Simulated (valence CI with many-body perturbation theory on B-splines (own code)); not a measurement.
Results of a calculation; reference values are marked as such.
**No96+: magnetic and hyperfine properties of the levels**

Method: relativistic CI+MBPT: four valence electrons over a frozen Dirac-Fock core [He], a basis of 11 s, 11 p, 9 d, 7 f, 5 g, 2 h, 1 i functions for each j, with the one-electron correlation potential Σ1 (screened to all orders), the two-electron term Σ2, the three-electron term Σ3, Breit, model QED; selected single and double excitations, second order for the rest (own B-spline code, finite nucleus).

The last digits are not significant, and no measured levels were compared; by estimate large intervals hold to a few tenths of a per cent, small ones and those within an open d or f shell to about a per cent. Among the levels kept, up to 330 cm⁻¹ of a level comes from second order outside the variational space, and about a tenth of that is noise between levels of different J, which matters for small intervals.

A/g_I is the dipole constant over the nuclear g factor μ/I (μ in nuclear magnetons, uniformly magnetised nucleus), B/Q the quadrupole constant per barn. Both hold the static response of the core; the bare values leave it out. Large factors of s and p1/2 electrons are usually good to 5 to 10 %; those of open d and f shells near neutrality can be off by tens of per cent, and small factors of p3/2, d and f electrons come from cancelling terms and can be off by a factor of two or in sign, in half-filled shells by more. B is blank for J = 1/2, where it vanishes, and for nearly pure S terms. Energies count from the lowest level. Levels with J = 0 are left out.

Levels are named by their leading jj configuration (3d3/2^4 stands for four electrons in 3d with j = 3/2), which in mixed levels can hold well under half, so a name can repeat and another be missing. Letters in brackets count levels of one name in rising energy.

```
                     Level  E (eV)      g  A/g_I (MHz)  A/g_I bare  B/Q (MHz/b)  B/Q bare
    (2s^2 2p1/2 2p3/2) J=1    6740  1.439     -9280000    -9190000      2610000   2610000
    (2s^2 2p1/2 2p3/2) J=2    6753  1.088     1.42e+07    1.42e+07      5100000   5110000
    (2s 2p1/2^2 2p3/2) J=2    7263  1.430     3.49e+07    3.47e+07      5140000   5150000
    (2s 2p1/2^2 2p3/2) J=1    7404  1.098    -3.02e+07   -2.97e+07      2750000   2760000
        (2s^2 2p3/2^2) J=2   13572  1.260      2470000     2510000       116000    116000
(2s 2p1/2 2p3/2^2) J=2 [a]   13973  1.515     2.30e+07    2.28e+07       360000    360000
    (2s 2p1/2 2p3/2^2) J=3   14016  1.250     3.21e+07    3.19e+07        -6690     -6750
(2s 2p1/2 2p3/2^2) J=1 [a]   14176  1.278    -3.93e+07   -3.88e+07     -1070000  -1070000
(2s 2p1/2 2p3/2^2) J=2 [b]   14177  1.004     -3360000    -3160000      -252000   -252000
(2s 2p1/2 2p3/2^2) J=1 [b]   14184  1.229     8.85e+07    8.78e+07       776000    777000
     (2p1/2^2 2p3/2^2) J=2   14730  1.265      2320000     2440000       114000    114000
          (2s 2p3/2^3) J=2   20906  1.412     3.53e+07    3.50e+07     -5290000  -5300000
          (2s 2p3/2^3) J=1   21047  1.110    -3.04e+07   -3.00e+07     -2470000  -2470000
       (2p1/2 2p3/2^3) J=1   21523  1.439     -9500000    -9310000     -2610000  -2610000
       (2p1/2 2p3/2^3) J=2   21536  1.084     1.42e+07    1.42e+07     -5330000  -5340000
       (2s^2 2p1/2 3s) J=1   23293  1.257     4.41e+07    4.40e+07       -23800    -23800
    (2s^2 2p1/2 3p1/2) J=1   23434  0.589     3.25e+07    3.24e+07        -5480     -5480
       (2s 2p1/2^2 3s) J=1   23784  1.938     8.58e+07    8.50e+07         4760      4760
    (2s 2p1/2^2 3p1/2) J=1   23945  1.270     7.42e+07    7.35e+07        -8920     -8930
    (2s^2 2p1/2 3p3/2) J=2   25466  1.116     1.30e+07    1.30e+07      1690000   1690000
    (2s^2 2p1/2 3p3/2) J=1   25468  1.489    -1.14e+07   -1.14e+07       854000    855000
    (2s^2 2p1/2 3d3/2) J=2   25562  0.715     1.28e+07    1.27e+07       331000    332000
    (2s^2 2p1/2 3d3/2) J=1   25591  0.821    -1.19e+07   -1.18e+07       162000    162000
    (2s 2p1/2^2 3p3/2) J=2   25958  1.447     3.16e+07    3.14e+07      1620000   1630000
    (2s 2p1/2^2 3p3/2) J=1   25974  1.148    -3.23e+07   -3.20e+07       860000    861000
    (2s^2 2p1/2 3d5/2) J=3   26026  1.069      8400000     8380000       308000    309000
    (2s^2 2p1/2 3d5/2) J=2   26028  1.284     -5870000    -5870000       329000    330000
    (2s 2p1/2^2 3d3/2) J=1   26061  0.480    -3.28e+07   -3.25e+07       158000    159000
    (2s 2p1/2^2 3d3/2) J=2   26064  1.060     3.36e+07    3.33e+07       311000    312000
    (2s 2p1/2^2 3d5/2) J=3   26511  1.296     2.24e+07    2.21e+07       302000    304000
    (2s 2p1/2^2 3d5/2) J=2   26533  1.043    -2.20e+07   -2.18e+07       243000    245000
```

Run time: the run behind this needed 3 min (wall time) on one thread of Arm Neoverse V1. The host was shared with other jobs, which can slow a run.
